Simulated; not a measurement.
Species: the neptunium ion Np57+. Configuration: [Kr].

Method: scalar-relativistic Kohn-Sham, PBE, spin-unpolarised, spherical densities, point nucleus; computed with a radial shooting solver on a logarithmic mesh with Libxc functionals.

Energy parts (eV):
total: -712914.88
kinetic: 855943.21
electron-nucleus: -1685791.55
Hartree: 126460.07
exchange-correlation: -9526.62

Orbitals (lengths in bohr, moments of r in powers of bohr; <r^-3> diverges for s and p1/2; r(max) is where P^2 peaks):
orbital  occ.  eigenvalue (eV)  <r^-3>      <r>    r(max)
1s          2        -122470.4       -  0.01341  0.007953
2s          2        -25614.75       -  0.05628   0.04743
2p          6        -21742.79   49890  0.05262   0.04069
3s          2        -8770.867       -   0.1435    0.1335
3p          6        -7689.046   12610   0.1472    0.1362
3d         10        -6805.291    1394   0.1333    0.1110
4s          2        -4174.253       -   0.2864    0.2828
4p          6        -3773.698    4351   0.2999    0.2971
4d          0        -3421.971   476.9   0.2965    0.2907
5s          0        -2430.727       -   0.4845    0.5013

The highest occupied level is 4p at -3773.7 eV. For comparison, the ionisation energy in NIST's Atomic Spectra Database is 3718 eV (theoretical). In exact Kohn-Sham theory the highest level is minus the ionisation energy; the functional's error, spin-orbit coupling or QED terms that a run lacks, the filling of open shells and the uncertainty of a tabulated value can all part the two. Summed over all electrons, <r^2> = 1.229 bohr^2, which gives a Langevin (diamagnetic) susceptibility term of -0.973 x 10^-6 cm^3/mol. The density falls to 0.001 e/bohr^3 at r = 0.79 bohr.

Beside tabulated values, note that scalar-relativistic runs lack spin-orbit coupling.

The run behind this took 0.1 s of wall time on one thread (processor not recorded).
